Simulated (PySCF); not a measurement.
## A ladder of Hamiltonians for Og¹¹⁶⁺ (oganesson, charge +116)

Occupied: 1s1/2. Hartree-Fock calculated with PySCF 2.14 in an even-tempered Gaussian basis (17 s from 50 bohr⁻², ratio 2.3; 16 p from 60 bohr⁻², ratio 2.3), Gaussian nucleus throughout. NR is non-relativistic, sf-X2C the spin-free one-electron X2C Hamiltonian, X2C adds the bare one-electron spin-orbit term, X2C-SNSO screens it by Boettger's factors, DC is four-component Dirac-Coulomb, and the Gaunt and Breit terms are added at first order (total energies over the DC spinors, levels after relaxing the spinors in that mean field). QED terms are absent. Levels marked empty are virtual spinors of this ion.

```
Hamiltonian  E (hartree)
         NR  -13846.9846
     sf-X2C  -18070.6618
        X2C  -18070.6618
   X2C-SNSO  -18070.6618
         DC  -18091.8539
   DC+Gaunt  -18061.7516
   DC+Breit  -18061.7516
```

```tsv
level (eV)	NR	sf-X2C	X2C	X2C-SNSO	DC	DC+Gaunt	DC+Breit
1s1/2	-187397.7	-244039.6	-244039.6	-244039.6	-244612.2	-243797.6	-243797.6
2s1/2 (empty)	-46084.9	-64177.1	-64177.1	-64177.1	-64275.3	-64167.4	-64181.5
2p1/2 (empty)	-45866.6	-51324.8	-64321.6	-64127.3	-64163.8	-63944.4	-63964.5
2p3/2 (empty)	-45866.6	-51324.8	-48045.9	-48069.7	-48097.2	-48025.8	-48046.4
3s1/2 (empty)	-20425.6	-26476.6	-26476.6	-26476.6	-26503.9	-26475.6	-26479.5
```

Question: How large are the two-electron picture-change error of X2C and the Breit correction in the total energy?

Answer: X2C-1e lies 21.1921 hartree above Dirac-Coulomb; Gaunt adds 30.1023 and the full Breit term 30.1023 hartree.

```
interval (eV)    X2C  X2C-SNSO     DC  DC+Gaunt  DC+Breit
2p3/2 − 2p1/2  16280     16060  16070     15920     15920
```

Weight of the small component: 1s1/2 0.238, 2s1/2 0.0623, 2p1/2 0.0632, 2p3/2 0.0472, 3s1/2 0.0258.

The whole ladder took 65 s of wall time on 1 thread of Neoverse-V2 (shared host), launched as `OMP_NUM_THREADS=1 python relrun3.py TASK.json OUT` (a driver that calls PySCF for each Hamiltonian).
